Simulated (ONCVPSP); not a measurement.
## Pseudopotential generation for cerium: ONCV, PBE, scalar-relativistic.

ONCVPSP 4.0.1 was run on this input:

```
# ATOM AND REFERENCE CONFIGURATION
# atsym  z   nc   nv     iexc    psfile
  Ce 58.00   10    5        4      upf
#
#   n    l    f
    1    0    2.00
    2    0    2.00
    2    1    6.00
    3    0    2.00
    3    1    6.00
    3    2   10.00
    4    0    2.00
    4    1    6.00
    4    2   10.00
    5    0    2.00
    4    3    1.00
    5    1    6.00
    5    2    1.00
    6    0    1.75
    6    1    0.25
#
# PSEUDOPOTENTIAL AND OPTIMIZATION
# lmax
    3
#
#   l,   rc,      ep,       ncon, nbas, qcut
    0    3.10    0.00    5   10    2.50
    1    3.20    0.00    4    7    4.40
    2    3.55    0.00    3    8    4.70
    3    1.70    0.00    5    9    8.20
#
# LOCAL POTENTIAL
# lloc, lpopt,  rc(5),   dvloc0
    4    5    1.55    0.00
#
# VANDERBILT-KLEINMAN-BYLANDER PROJECTORs
# l, nproj, debl
    0    2    2.10
    1    2    1.40
    2    2    3.10
    3    2    1.10
#
# MODEL CORE CHARGE
# icmod, fcfact, rcfact
    3    2.75    1.65
#
# LOG DERIVATIVE ANALYSIS
# epsh1, epsh2, depsh
   -2.00    5.00    0.02
#
# OUTPUT GRID
# rlmax, drl
    6.00    0.01
#
# TEST CONFIGURATIONS
# ncnf
    4
# nvcnf
#   n    l    f
    5
    4    3    1.00
    5    1    6.00
    5    2    1.00
    6    0    2.00
    6    1    0.00
#
    5
    4    3    1.00
    5    1    6.00
    5    2    1.00
    6    0    1.00
    6    1    0.00
#
    5
    4    3    1.00
    5    1    6.00
    5    2    1.00
    6    0    0.00
    6    1    0.00
#
    5
    4    3    0.00
    5    1    6.00
    5    2    2.00
    6    0    2.00
    6    1    0.00
#
```

Command:

```bash
oncvpsp.x < Ce.dat > Ce.out
```

Output (shortened: citation, most of the input echo, consistency checks and plot data are left out):

```
ONCVPSP  (Optimized Norm-Conservinng Vanderbilt PSeudopotential)
scalar-relativistic version 4.0.1

#   n    l    f        energy (Ha)
    1    0    2.00    -1.4799520E+03
    2    0    2.00    -2.3696998E+02
    2    1    6.00    -2.1222292E+02
    3    0    2.00    -5.1036285E+01
    3    1    6.00    -4.3167003E+01
    3    2   10.00    -3.1992639E+01
    4    0    2.00    -1.0335605E+01
    4    1    6.00    -7.7670974E+00
    4    2   10.00    -4.0710054E+00
    5    0    2.00    -1.5024258E+00
    4    3    1.00    -2.0844710E-01
    5    1    6.00    -8.6414556E-01
    5    2    1.00    -1.2101479E-01
    6    0    1.75    -1.4372029E-01
    6    1    0.25    -5.4682456E-02

Reference configufation results
  iterations    27
  all-electron total energy (Ha)   -8.86043429D+03

Begin loop to  construct optimized pseudo wave functions
and semi-local pseudopoentials for all angular momenta

   Wellstate for l =  0  n =  8
     eigenvalue =   1.9563
     asymptotic potential =   2.4563
     half-point radius =  4.9369

Calculating optimized projector #   1

 for l=   0

    Fraction of norm inside rc  0.195480
    Optimizing pswf for qcut=   2.51 a_B^-1,  ecut=   3.14 Ha
    Residual kinetic energy error=  2.32D-04 Ha
 ERROR pspot:  first pseudo wave function has node,          program will stop
 ERROR pspot: try changing psp parameters for this l
```

The run stopped because the optimised pseudo-wave of the first projector has a node, so the radial equation cannot be inverted for a potential.

The run took about 0.46 s on one core of a shared server CPU.
